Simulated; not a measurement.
A set of 12 reactions (group exchange), with CCSD(T)/CBS values in kJ/mol:

```
                                                                         reaction      ΔE
          `[SiH3][SiH2][CH2][GaH2]` + `BC=C` → `C=CB[SiH2][SiH3]` + `[CH3][GaH2]`    19.5
                            `CC[TeH]` + `NC[O][GeH3]` → `[GeH3][O]C[TeH]` + `CCN`    33.7
                        `NC(F)[SeH]` + `N[SiH2]C=O` → `N[SiH2]C(=O)[SeH]` + `NCF`   -77.4
            `B[SiH](C)[SiH3]` + `COC(C)(F)Cl` → `CO[SiH](C)[SiH3]` + `BC(C)(F)Cl`  -152.6
                                          `CC[TeH]` + `FCS` → `FC(S)[TeH]` + `CC`    11.8
                      `OC(O)(O)[SiH2]F` + `BN(C)C` → `BN(C)[SiH2]F` + `CC(O)(O)O`  -121.4
`[SiH3]C1BN1` + `[SiH3][N]1[CH2][AlH]1` → `[SiH3][SiH2][N]1[CH2][AlH]1` + `B1CN1`    -3.9
                                    `CC(C)[Si]N` + `CCC` → `CC(C)[Si]C(C)C` + NH₃   134.0
             `C#CCOC(=O)C=C` + `F[SiH](Cl)Cl` → `C#C[Si](F)(Cl)Cl` + `C=CC(=O)OC`   -66.1
                                        `C=CC[TeH]` + `CNC` → `CNC[TeH]` + `C=CC`     0.5
            `B[CH2][AlH][GeH3]` + `FBO[SiH3]` → `B[SiH2]OBF` + `[CH3][AlH][GeH3]`    66.5
                                        `CN[SiH](N)O` + CH₄ → `CN[SiH](C)N` + H₂O   116.4
```

Computed with an electronic-structure code on PBE0-D4/def2-TZVP structures; ΔE is electronic, products minus reactants. CCSD(T)/CBS is the MP2 limit (def2-TZVPP, def2-QZVPP) plus CCSD(T) − MP2 in def2-TZVPP, frozen cores. This one scheme is used for every species. DFT in def2-TZVPP. B3LYP here is the variant with VWN-RPA as its local correlation; programs differ in this. Elements past krypton have def2 core potentials. For Ga, Ge, Se, Te outer-core shells are correlated without core-valence functions, which leaves a few kJ/mol of doubt a bond. Scalar relativity is left out up to krypton. Each species was taken in one conformer, which may not be the lowest. Close contacts that the SMILES don't draw, and that count in the energies: Cl···B 2.08 Å in `BC(C)(F)Cl`.

Question: Give the mean, mean absolute and largest difference (level minus CCSD(T)/CBS, kJ/mol) for: r2SCAN-D4, PBE0-D4, B3LYP-D4, ωB97X-V, ωB97M-V, r2SCAN, PBE0, B3LYP, HF/def2-TZVPP, MP2/def2-TZVPP, SCS-MP2/def2-TZVPP, CCSD/def2-TZVPP, CCSD(T)/def2-TZVPP, HF/CBS(def2). (Best estimate.)

Answer: the program gave:
```tsv
level	mean	mean absolute	largest
r2SCAN-D4	-0.7	4.5	-11.3
PBE0-D4	-0.9	4.3	10.4
B3LYP-D4	0.1	4.4	12.2
ωB97X-V	1.8	3.7	7.7
ωB97M-V	1.5	2.7	4.3
r2SCAN	-0.3	4.7	11.1
PBE0	0.1	4.8	-10.9
B3LYP	1.7	6.1	19.1
HF/def2-TZVPP	5.8	9.4	23.1
MP2/def2-TZVPP	0.7	4.0	8.4
SCS-MP2/def2-TZVPP	2.0	3.4	7.1
CCSD/def2-TZVPP	1.6	2.5	5.3
CCSD(T)/def2-TZVPP	0.7	1.1	3.2
HF/CBS(def2)	5.7	9.4	23.4
```

The largest T1 diagnostic in the set is 0.015, for `C#CCOC(=O)C=C` (customary mark 0.02).

CCSD(T)/CBS is a level of theory with its own doubt, and the functionals carry their triple-zeta basis error, so these figures describe this set and don't rank the functionals.

Wall times of runs on species here (3 to 21 atoms): PBE0-D4/def2-TZVPP single point (47 runs), 0.2 to 17 s each on 2 to 4 threads, plus one NVIDIA H100 GPU for 3 of the runs; r2SCAN-D4/def2-TZVPP single point (47 runs), 0.45 to 10 s each on 2 to 4 threads, plus one NVIDIA H100 GPU for 3 of the runs; wB97X-V/def2-TZVPP single point (47 runs), 0.5 to 18 s each on 2 to 4 threads, plus one NVIDIA H100 GPU for 3 of the runs; CCSD(T)/def2-QZVPP single point (5 runs), 1.4 s to 8.6 min each on 2 threads; PBE0-D4/def2-TZVP relaxation (47 runs), 0.8 to 94 s each on 2 to 4 threads, plus one NVIDIA H100 GPU for 3 of the runs; PBE0-D4/def2-TZVP vibrational analysis (32 runs), 0.8 s to 8.4 min each on 2 to 4 threads. They ran on various AMD EPYC, Arm Neoverse and Intel Xeon processors (where recorded). Some hosts and some GPUs were shared with other jobs. The program was a development build.
